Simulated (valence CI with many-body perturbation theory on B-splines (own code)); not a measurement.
## Level structure of Fr V

Method: configuration interaction combined with many-body perturbation theory (CI+MBPT): five valence electrons over a frozen Dirac-Fock core [Xe] 4f14 5d10, radial functions for each j: 11 s, 11 p, 10 d, 8 f, 5 g, 2 h, with the one-electron correlation potential Σ1, the two-electron term Σ2, the three-electron term Σ3, Breit, model QED; selected CI, second order for the rest, scaled by the run's own slope (own B-spline code, finite nucleus).

No measured spectrum was set against this ion. As an estimate, levels hold to about 250 cm⁻¹ or 0.2 % of their energy and the worst to 1 %, as in measured heavy ions of charge 2 to 7; those with d or f electrons hold less well. Among the levels kept, up to 2000 cm⁻¹ of a level comes from second order outside the variational space, and about a tenth of that is noise between levels of different J, which matters for small intervals. The list stops below the first excitations out of the core.

Levels 91 to 135 of 140, with energies above the lowest level, (6s^2 6p1/2^2 6p3/2) J=3/2. "Leading %" is the weight of the configuration and term that name the level; weights of strongly mixed levels are sums over their largest components and can fall short. In the jj column 3d3/2^4 stands for four electrons in 3d with j = 3/2. Lifetimes count E1, E2, E3, M1 and M2 decay at the calculated energies, and are blank where another channel may lead or the interval is too uncertain; long ones can be off by a factor of two.

```
No.  Configuration  Term     J  E (cm⁻¹)  Leading %       g                     Leading jj  Lifetime
 91       6s²6p²7p   ²P°   1/2    266350         79   0.717  6s^2 6p1/2 6p3/2 7p3/2 (90 %)    638 ps
 92       5f6s²6p²   ²F°   7/2    268160         69   1.139      5f7/2 6s^2 6p3/2^2 (85 %)   5.58 ns
 93       6s²6p²6f   ⁴G°   5/2    269440         32   0.863      6s^2 6p1/2^2 6f5/2 (90 %)    252 ps
 94       6s²6p²6f   ²F°   7/2    270090         29   1.146      6s^2 6p1/2^2 6f7/2 (89 %)    269 ps
 95       5f6s²6p²   ²F°   5/2    271260         84   0.871      5f5/2 6s^2 6p3/2^2 (79 %)    101 ns
 96       6s²6p²7s    ²S   1/2    272060         71   1.982         6s^2 6p3/2^2 7s (91 %)    168 ps
 97          6s6p⁴    ²P   1/2    279880         32   1.586              6s 6p3/2^4 (68 %)   32.7 ps
 98       6s²6p²8p   ⁴D°   1/2    280690         41   0.668      6s^2 6p1/2^2 8p1/2 (94 %)   1.84 ns
 99       6s²6p²8p   ²P°   3/2    287410         25   1.338      6s^2 6p1/2^2 8p3/2 (93 %)   1.22 ns
100        6s6p³6d   ⁶D°   5/2    287990         44   1.411  6s 6p1/2^2 6p3/2 6d3/2 (76 %)   1.62 ns
101        6s6p³6d   ⁶D°   1/2    288870         60   2.890  6s 6p1/2^2 6p3/2 6d3/2 (76 %)   2.47 ns
102        6s6p³6d   ⁶D°   3/2    288960         53   1.556  6s 6p1/2^2 6p3/2 6d3/2 (76 %)   1.13 ns
103        6s6p³6d   ⁶D°   7/2    289170         49   1.438  6s 6p1/2^2 6p3/2 6d3/2 (50 %)   1.87 ns
104        6s6p³6d   ⁶D°   9/2    293680         61   1.455  6s 6p1/2^2 6p3/2 6d5/2 (77 %)   2.35 ns
105       6s²6p²7p   ²P°   3/2    294660         30   1.408      6s^2 6p3/2^2 7p1/2 (92 %)    714 ps
106       6s²6p²7p   ²D°   5/2    294960         38   1.167      6s^2 6p3/2^2 7p1/2 (89 %)    752 ps
107       5g6s²6p²    ²G   7/2    295710         31   0.888      5g7/2 6s^2 6p1/2^2 (94 %)    376 ps
108       5g6s²6p²    ²G   9/2    295730         28   1.113      5g9/2 6s^2 6p1/2^2 (94 %)    388 ps
109        6s6p³6d   ⁴F°   3/2    298990         27   1.001  6s 6p1/2^2 6p3/2 6d5/2 (52 %)    667 ps
110        5f6s6p³    ⁶F   7/2    299610         45   1.257  5f5/2 6s 6p1/2^2 6p3/2 (66 %)   2.60 ns
111        5f6s6p³    ⁶F   9/2    300310         51   1.327  5f7/2 6s 6p1/2^2 6p3/2 (43 %)   4.26 ns
112        5f6s6p³    ⁶F   5/2    300340         46   1.163  5f5/2 6s 6p1/2^2 6p3/2 (67 %)   1.51 ns
113        5f6s6p³    ⁶F   3/2    301320         46   1.009  5f5/2 6s 6p1/2^2 6p3/2 (59 %)   1.19 ns
114        6s6p³6d   ⁴D°   5/2    301400         35   1.377  6s 6p1/2^2 6p3/2 6d5/2 (73 %)    294 ps
115        5f6s6p³    ⁶F   1/2    302090         52  -0.263  5f5/2 6s 6p1/2^2 6p3/2 (63 %)   1.53 ns
116        5f6s6p³    ⁶F  11/2    302500         57   1.361  5f7/2 6s 6p1/2^2 6p3/2 (78 %)   8.86 ns
117       6s²6p²7p   ²P°   1/2    304100         57   1.021      6s^2 6p3/2^2 7p3/2 (65 %)    535 ps
118       6s²6p²7p   ⁴D°   7/2    304780         43   1.294      6s^2 6p3/2^2 7p3/2 (78 %)    439 ps
119       6s²6p²7d    ⁴F   3/2    304920         33   0.975  6s^2 6p1/2 6p3/2 7d3/2 (71 %)    355 ps
120       6s²6p²7p   ²D°   5/2    304950         43   1.310      6s^2 6p3/2^2 7p3/2 (85 %)    422 ps
121       6s²6p²7d    ⁴F   5/2    305470         46   1.067  6s^2 6p1/2 6p3/2 7d3/2 (77 %)    394 ps
122        6s6p³6d   ²P°   3/2    305490         29   1.133  6s 6p1/2^2 6p3/2 6d3/2 (37 %)    623 ps
123       6s²6p²7d    ⁴D   1/2    306110         44   0.448  6s^2 6p1/2 6p3/2 7d3/2 (63 %)    297 ps
124       6s²6p²8s    ⁴P   3/2    306390         78   1.656     6s^2 6p1/2 6p3/2 8s (91 %)    199 ps
125       6s²6p²7d    ⁴F   7/2    306970         51   1.292  6s^2 6p1/2 6p3/2 7d5/2 (90 %)    550 ps
126       6s²6p²7d    ⁴P   5/2    307320         40   1.201  6s^2 6p1/2 6p3/2 7d5/2 (79 %)    262 ps
127       6s²6p²8s    ²P   1/2    307430         52   1.064     6s^2 6p1/2 6p3/2 8s (76 %)    181 ps
128        6s6p³6d   ⁴D°   7/2    308470         25   1.211  6s 6p1/2^2 6p3/2 6d5/2 (42 %)    194 ps
129       6s²6p²7d    ⁴D   3/2    308930         30   1.250  6s^2 6p1/2 6p3/2 7d5/2 (82 %)    405 ps
130        5f6s6p³    ⁴F   7/2    309140         19   1.217  5f7/2 6s 6p1/2^2 6p3/2 (55 %)   1.14 ns
131       6s²6p²6f   ⁴G°   5/2    310090         34   0.952  6s^2 6p1/2 6p3/2 6f5/2 (73 %)    287 ps
132        5f6s6p³    ⁴G   5/2    310320         11   0.995  5f7/2 6s 6p1/2^2 6p3/2 (33 %)    427 ps
133       6s²6p²7d    ²G   7/2    310660         30   1.100  6s^2 6p1/2 6p3/2 7d3/2 (67 %)    578 ps
134       6s²6p²7p   ²P°   1/2    310970         64   0.742      6s^2 6p3/2^2 7p1/2 (52 %)    563 ps
135       6s²6p²6f   ⁴D°   7/2    311170         41   1.195  6s^2 6p1/2 6p3/2 6f7/2 (83 %)    263 ps
```

Where two levels of one J and parity lie close, their mixing, g and order are uncertain.

Timing: the run behind this took 12 min of wall time on one thread of Intel Xeon at 2.3 GHz. The host was shared, so the time is rough.
